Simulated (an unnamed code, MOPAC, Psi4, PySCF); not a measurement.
Species: C4H10OSi, charge 0, multiplicity 1. SMILES: O=C(C)C[SiH2]C
Structure (B3LYP-D3(BJ)/def2-TZVP (unnamed code) minimum search):
```
C
H 1 1.0916
H 1 1.0918 2 109.43
C 1 1.5031 2 109.17 3 -122.65
O 4 1.2126 1 121.63 2 -34.23
C 4 1.5122 5 121.69 1 178.18
H 6 1.0874 4 110.14 5 -7.39
H 6 1.0924 7 110.17 4 122.31
H 6 1.0934 7 109.46 8 117.38
Si 1 1.9014 2 107.08 3 117.27
H 10 1.4838 1 107.68 2 -66.05
H 10 1.4853 11 108.01 1 116.71
C 10 1.8673 11 111.32 12 121.76
H 13 1.0910 10 110.43 11 175.10
H 13 1.0915 14 108.61 10 -122.04
H 13 1.0916 14 107.71 15 -116.96
```
Charge 0, spin multiplicity 1.

Wanted: size of the dipole moment, in D. Conventions: no spin-orbit coupling; no dispersion term unless named; 6-311+G** with 5d, 6d on Na to Ar in the unnamed code; six Cartesian d functions in 6-31G* and its kin unless marked 5d; non-relativistic. Ab initio and DFT rows: single points at B3LYP-D3(BJ) geometries (unnamed code). Semi-empirical rows: dipoles at the shared geometry.

```csv
level,program,size of the dipole moment (D)
AM1,MOPAC,2.40
PM6,MOPAC,3.03
MNDO,MOPAC,2.25
PBE/STO-3G,unnamed code,1.57
PBE/3-21G,unnamed code,1.76
PBE/def2-SVP,unnamed code,1.89
BP86/6-31G* (5d),PySCF,1.87
B3LYP/3-21G,unnamed code,1.92
B3LYP/6-31G*,unnamed code,2.05
B3LYP/6-311+G**,unnamed code,2.44
wB97X-D/6-31G*,Psi4,2.13
wB97X-D/6-311+G**,Psi4,2.47
B3PW91/6-31G* (5d),PySCF,2.05
```

No value to compare with is used here. The 13 habitual levels span 1.57 (PBE/STO-3G) to 3.03 D (PM6).

The levels are drawn from those run, B3LYP/6-31G* more often than the rest, none by its result; left out are runs that failed, that the program found above a lower state of the same kind, or whose <S^2> lies over 0.5 above the pure value.
